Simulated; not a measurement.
Born–Oppenheimer molecular dynamics of CH6AlF2N (11 atoms, charge 0, multiplicity 1). It starts from a rough guess of a transition structure, not a stationary point.

These are results of UKS PBE0/STO-3G, not measurements.

| Property | Result |
| --- | --- |
| ensemble | NVE (velocity Verlet) |
| time step | 0.5 fs |
| steps asked | 150 |
| starting velocities drawn for | 300 K |
| seed | 774535 |

Frames 2.5 fs apart, positions in Å, forces in eV/Å.

Velocities at 10.0 fs (Å/ps):

```
Al 6.59 5.38 6.14
C -14.50 -4.62 -12.60
F -0.20 2.18 4.00
F 1.27 1.81 -1.29
H 46.79 45.46 38.91
N -0.83 -10.80 -5.43
H -46.92 -5.98 -36.96
H -7.37 -15.35 -14.37
H 21.97 -4.85 32.47
H -32.08 1.55 -14.20
H 5.60 -35.02 4.43
```

```xyz
11
Properties=species:S:1:pos:R:3:forces:R:3 time_fs=10.0 energy_less_start_eV=-0.908 T=1082
Al -0.762 -0.717 -0.680 3.44 0.94 1.91
C 0.911 -0.535 0.616 -0.91 -2.97 -0.88
F -0.344 -1.165 -2.205 -0.40 0.40 0.17
F -1.977 -1.519 0.056 -0.42 0.32 -0.15
H 0.362 1.173 0.276 -2.64 -0.52 -2.06
N -0.607 1.324 -0.303 3.97 -1.81 0.83
H 1.703 0.223 0.614 0.01 0.41 -0.35
H 0.648 -0.664 1.674 -0.15 0.07 -0.01
H 1.468 -1.460 0.367 0.11 0.25 0.31
H -0.316 2.155 -0.805 -0.31 1.68 -1.95
H -1.099 1.695 0.477 -2.70 1.22 2.17
11
Properties=species:S:1:pos:R:3:forces:R:3 time_fs=12.5 energy_less_start_eV=-1.207 T=1337
Al -0.742 -0.703 -0.663 2.90 -0.02 1.42
C 0.872 -0.556 0.583 -0.39 -4.28 -0.33
F -0.346 -1.159 -2.195 -0.43 0.47 0.19
F -1.974 -1.514 0.053 -0.28 0.49 -0.23
H 0.384 1.273 0.297 -2.95 -0.43 -2.64
N -0.600 1.295 -0.313 2.84 2.41 2.75
H 1.599 0.233 0.514 0.61 1.01 -0.07
H 0.624 -0.694 1.640 -0.31 0.67 0.20
H 1.522 -1.460 0.453 -0.36 0.53 -0.30
H -0.411 2.191 -0.884 -0.93 -0.82 0.04
H -1.157 1.637 0.535 -0.69 -0.02 -1.03
11
Properties=species:S:1:pos:R:3:forces:R:3 time_fs=15.0 energy_less_start_eV=-1.415 T=1515
Al -0.716 -0.689 -0.642 1.66 -1.10 0.53
C 0.832 -0.597 0.548 1.75 -1.45 0.61
F -0.348 -1.151 -2.184 -0.43 0.55 0.24
F -1.973 -1.508 0.048 -0.05 0.73 -0.34
H 0.263 1.347 0.183 3.64 -0.03 1.39
N -0.583 1.275 -0.314 -5.97 4.16 -0.62
H 1.520 0.289 0.411 -0.70 -0.79 0.42
H 0.581 -0.686 1.616 -0.34 0.91 0.00
H 1.556 -1.433 0.520 -0.28 -0.04 -0.78
H -0.557 2.186 -0.966 -0.50 -2.22 1.24
H -1.259 1.583 0.545 1.23 -0.73 -2.68
11
Properties=species:S:1:pos:R:3:forces:R:3 time_fs=17.5 energy_less_start_eV=-1.817 T=1853
Al -0.685 -0.677 -0.621 0.07 -1.93 -0.62
C 0.800 -0.645 0.516 2.43 0.59 1.85
F -0.352 -1.142 -2.172 -0.41 0.61 0.25
F -1.971 -1.499 0.043 0.19 0.97 -0.43
H 0.313 1.422 0.124 1.34 0.29 0.64
N -0.588 1.272 -0.316 -3.30 1.17 -1.17
H 1.409 0.305 0.331 -0.42 -1.42 0.58
H 0.520 -0.627 1.591 -0.11 0.51 -0.43
H 1.575 -1.408 0.544 0.04 -0.62 -0.65
H -0.731 2.065 -0.988 0.12 -0.19 -0.41
H -1.302 1.492 0.417 0.04 0.02 0.38
11
Properties=species:S:1:pos:R:3:forces:R:3 time_fs=20.0 energy_less_start_eV=-1.187 T=1323
Al -0.655 -0.670 -0.601 -1.60 -2.51 -1.76
C 0.781 -0.692 0.494 2.34 0.05 2.93
F -0.357 -1.131 -2.160 -0.36 0.64 0.18
F -1.969 -1.487 0.036 0.36 1.13 -0.46
H 0.443 1.510 0.108 -4.26 -0.33 -1.40
N -0.605 1.274 -0.324 3.58 -0.21 -0.53
H 1.279 0.248 0.283 1.16 0.15 0.02
H 0.452 -0.539 1.542 0.21 -0.34 -0.30
H 1.593 -1.417 0.531 -0.23 -0.47 -0.15
H -0.901 1.932 -1.036 0.43 1.27 -1.76
H -1.352 1.403 0.317 -1.63 0.63 3.23
11
Properties=species:S:1:pos:R:3:forces:R:3 time_fs=22.5 energy_less_start_eV=-1.085 T=1230
Al -0.628 -0.668 -0.584 -2.88 -2.92 -2.48
C 0.773 -0.737 0.486 2.69 0.21 2.83
F -0.364 -1.117 -2.147 -0.29 0.63 -0.05
F -1.966 -1.471 0.028 0.39 1.21 -0.44
H 0.353 1.585 0.021 -1.82 0.41 -0.25
N -0.614 1.276 -0.334 -4.20 0.97 -1.04
H 1.214 0.196 0.236 1.84 0.82 -0.34
H 0.397 -0.471 1.480 0.43 -0.95 0.50
H 1.597 -1.453 0.509 -0.49 -0.26 0.33
H -1.038 1.856 -1.162 1.77 -0.61 1.37
H -1.460 1.347 0.369 2.55 0.50 -0.44
11
Properties=species:S:1:pos:R:3:forces:R:3 time_fs=25.0 energy_less_start_eV=-1.035 T=1192
Al -0.608 -0.672 -0.573 -3.22 -2.81 -2.51
C 0.778 -0.781 0.491 3.25 2.59 1.65
F -0.371 -1.102 -2.134 -0.19 0.56 -0.43
F -1.962 -1.452 0.019 0.27 1.14 -0.34
H 0.185 1.696 -0.072 3.91 2.46 1.57
N -0.639 1.280 -0.349 -8.84 -1.87 -2.11
H 1.251 0.178 0.175 0.85 -0.97 0.37
H 0.367 -0.456 1.446 0.70 -0.94 0.96
H 1.575 -1.508 0.505 -0.13 -0.56 0.61
H -1.079 1.755 -1.222 1.15 -0.30 1.56
H -1.441 1.323 0.412 2.26 0.70 -1.33
11
Properties=species:S:1:pos:R:3:forces:R:3 time_fs=27.5 energy_less_start_eV=-1.356 T=1465
Al -0.594 -0.683 -0.568 -2.60 -2.33 -1.74
C 0.800 -0.813 0.505 3.06 2.61 1.11
F -0.379 -1.085 -2.123 -0.07 0.41 -0.98
F -1.956 -1.429 0.008 -0.06 0.89 -0.15
H 0.169 1.908 -0.101 -1.76 -1.76 -0.73
N -0.695 1.279 -0.371 4.68 -0.10 0.58
H 1.340 0.111 0.135 0.20 -1.23 0.94
H 0.379 -0.497 1.465 0.93 -0.60 0.61
H 1.544 -1.595 0.535 -0.14 -0.51 0.52
H -1.065 1.647 -1.213 -1.71 1.67 -2.25
H -1.313 1.341 0.399 -2.52 0.93 2.10
11
Properties=species:S:1:pos:R:3:forces:R:3 time_fs=30.0 energy_less_start_eV=-1.689 T=1748
Al -0.586 -0.699 -0.566 -1.39 -1.52 -0.45
C 0.837 -0.833 0.525 1.91 -0.18 1.50
F -0.387 -1.067 -2.115 0.06 0.24 -1.60
F -1.951 -1.403 -0.003 -0.56 0.51 0.10
H 0.083 2.037 -0.160 -1.84 -2.83 -1.09
N -0.737 1.278 -0.392 3.47 2.16 0.74
H 1.448 -0.020 0.148 0.76 0.37 0.67
H 0.445 -0.572 1.520 0.86 -0.02 0.06
H 1.502 -1.708 0.595 -0.62 0.19 0.04
H -1.132 1.619 -1.296 -1.14 0.65 0.46
H -1.297 1.411 0.474 -1.52 0.42 -0.44
11
Properties=species:S:1:pos:R:3:forces:R:3 time_fs=32.5 energy_less_start_eV=-1.844 T=1885
Al -0.581 -0.718 -0.566 0.17 -0.49 0.80
C 0.883 -0.853 0.553 0.71 -1.43 1.30
F -0.395 -1.048 -2.111 0.18 0.08 -2.05
F -1.948 -1.375 -0.014 -1.14 0.08 0.40
H -0.091 2.021 -0.278 2.68 1.16 0.01
N -0.765 1.284 -0.410 -4.45 0.23 -0.01
H 1.600 -0.135 0.201 0.85 0.72 0.44
H 0.561 -0.647 1.581 0.42 0.60 -0.06
H 1.426 -1.813 0.656 -0.43 0.37 -0.52
H -1.265 1.631 -1.359 0.36 -0.63 2.99
H -1.373 1.503 0.528 0.64 -0.67 -3.31
11
Properties=species:S:1:pos:R:3:forces:R:3 time_fs=35.0 energy_less_start_eV=-2.388 T=2346
Al -0.576 -0.739 -0.563 1.71 0.53 1.56
C 0.934 -0.879 0.586 1.02 -0.09 0.39
F -0.402 -1.028 -2.115 0.26 -0.02 -2.13
F -1.949 -1.348 -0.023 -1.69 -0.29 0.69
H -0.131 2.052 -0.402 2.01 0.66 0.14
N -0.810 1.292 -0.427 -2.77 0.04 -0.27
H 1.792 -0.218 0.282 -0.81 -0.72 0.52
H 0.702 -0.689 1.639 -0.11 0.79 -0.02
H 1.327 -1.899 0.689 0.19 -0.01 -0.72
H -1.385 1.613 -1.267 -0.04 -0.38 0.55
H -1.422 1.561 0.410 0.23 -0.51 -0.71
11
Properties=species:S:1:pos:R:3:forces:R:3 time_fs=37.5 energy_less_start_eV=-1.917 T=1952
Al -0.567 -0.758 -0.557 2.73 1.32 1.74
C 0.989 -0.906 0.622 0.62 -0.01 0.36
F -0.408 -1.009 -2.124 0.28 -0.05 -1.75
F -1.954 -1.321 -0.030 -1.94 -0.51 0.85
H -0.066 2.113 -0.515 -2.27 -2.74 0.37
N -0.864 1.300 -0.447 4.57 0.93 -1.57
H 1.942 -0.336 0.390 -1.25 -0.90 -0.21
H 0.836 -0.687 1.694 -0.53 0.34 -0.36
H 1.237 -1.982 0.680 0.43 0.28 -0.40
H -1.516 1.577 -1.155 -1.16 0.47 -3.33
H -1.470 1.597 0.270 -1.48 0.86 4.30
```

Of the whole run (75 fs, mean temperature of the second half 1547 K): The conserved energy stayed within 0.96 meV per atom of its start (net change -0.25 meV per atom), so the integration is sound. The system heated up, since it started high on the potential surface and ran downhill. A run of 0.075 ps of so small a system gives no equilibrium averages. The orbitals stay closed-shell, which can raise the energy where a bond breaks towards radicals; this wasn't checked here. Limits of this set-up: minimal basis.

Time of the run: 8 min on 1 thread of Arm Neoverse V1 (shared host), peak memory 0.13 GiB.
